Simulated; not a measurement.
Isoelectronic series with 21 electrons, each ion in its NIST ground configuration. All-electron calculation, Dirac Kohn-Sham, BLYP, spin-unpolarised, spherical densities, finite nucleus; open shells fill j = l - 1/2 first; Fermi nuclear charge, rms radius of each element as measured or else 0.836 A^(1/3) + 0.57 fm. Program: a radial shooting solver on a logarithmic mesh with Libxc functionals. Total energies (hartree) and mean radii <r> (bohr):

ion    configuration  E (hartree)    3d3/2   3p3/2    3p1/2   3s1/2
Ra67+       [Ar] 3d3  -20152.8964   0.1326  0.1551   0.1402  0.1498
Th69+       [Ar] 3d3  -21243.4882   0.1289  0.1509   0.1356  0.1451
U71+        [Ar] 3d3  -22374.2417   0.1254  0.1469   0.1312  0.1406
Pu73+       [Ar] 3d3  -23547.0215   0.1220  0.1431   0.1270  0.1362
Cm75+       [Ar] 3d3  -24764.2905   0.1188  0.1395   0.1229  0.1320
Cf77+       [Ar] 3d3  -26026.7704   0.1157  0.1360   0.1190  0.1279
Fm79+       [Ar] 3d3  -27337.1435   0.1128  0.1327   0.1152  0.1240
No81+       [Ar] 3d3  -28698.2747   0.1100  0.1295   0.1115  0.1202
Rf83+       [Ar] 3d3  -30112.1332   0.1073  0.1265   0.1079  0.1165
Sg85+       [Ar] 3d3  -31582.8054   0.1048  0.1236   0.1045  0.1130
Hs87+       [Ar] 3d3  -33113.5203   0.1023  0.1208   0.1011  0.1095
Ds89+       [Ar] 3d3  -34705.8116  0.09990  0.1180  0.09780  0.1061

Cost: 12 timed runs behind this took 0.07 s of wall time each, on one thread (processor not recorded).
